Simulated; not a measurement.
All-electron atom: Am4+ in [Hg] 5f5 6p5.75 6f0.25 (fractional occupations, a model configuration). Method: scalar-relativistic Kohn-Sham, RPBE, spin-polarised, spherical densities, finite nucleus; open shells are filled with parallel spins first (spin-orbit coupling, left out, can overturn this in heavy ions); Fermi nuclear charge, rms radius 5.9048 fm; computed with a radial shooting solver on a logarithmic mesh with Libxc functionals.

Unscreened Slater integrals over Kohn-Sham orbitals (cm^-1). They are taken over the spin-up orbitals.

| integral | value |
|---|---|
| F0(6f,6f) | 50107 |
| F2(6f,6f) | 27295 |
| F4(6f,6f) | 18468 |
| F6(6f,6f) | 13780 |
| F0(6f,5f) | 64415 |
| F2(6f,5f) | 12197 |
| F4(6f,5f) | 5156.0 |
| F6(6f,5f) | 3174.7 |
| G0(6f,5f) | 3329.5 |
| G2(6f,5f) | 3853.9 |
| G4(6f,5f) | 3040.1 |
| G6(6f,5f) | 2395.8 |
| F0(6f,6p) | 62399 |
| F2(6f,6p) | 16642 |
| G2(6f,6p) | 3888.1 |
| G4(6f,6p) | 3089.1 |
| F0(6f,6s) | 63489 |
| G3(6f,6s) | 1695.9 |
| F0(5f,5f) | 169790 |
| F2(5f,5f) | 85480 |
| F4(5f,5f) | 56051 |
| F6(5f,5f) | 41218 |
| F0(5f,6p) | 137230 |
| F2(5f,6p) | 62118 |
| G2(5f,6p) | 40355 |
| G4(5f,6p) | 30218 |
| F0(5f,6s) | 155250 |
| G3(5f,6s) | 49421 |
| F0(6p,6p) | 122210 |
| F2(6p,6p) | 67348 |
| F0(6p,6s) | 132240 |
| G1(6p,6s) | 83121 |
| F0(6s,6s) | 146760 |

Derived for the open shells (J is the average intra-shell exchange parameter used in DFT+U). 5f: F4/F2 = 0.656, F6/F2 = 0.482, J = (286 F2 + 195 F4 + 250 F6)/6435 = 7099 cm^-1. 6p: J = F2/5 = 13470 cm^-1. 6f: F4/F2 = 0.677, F6/F2 = 0.505, J = (286 F2 + 195 F4 + 250 F6)/6435 = 2308 cm^-1.

Run time: the run behind this took 0.32 s (wall time) on one thread (processor not recorded).
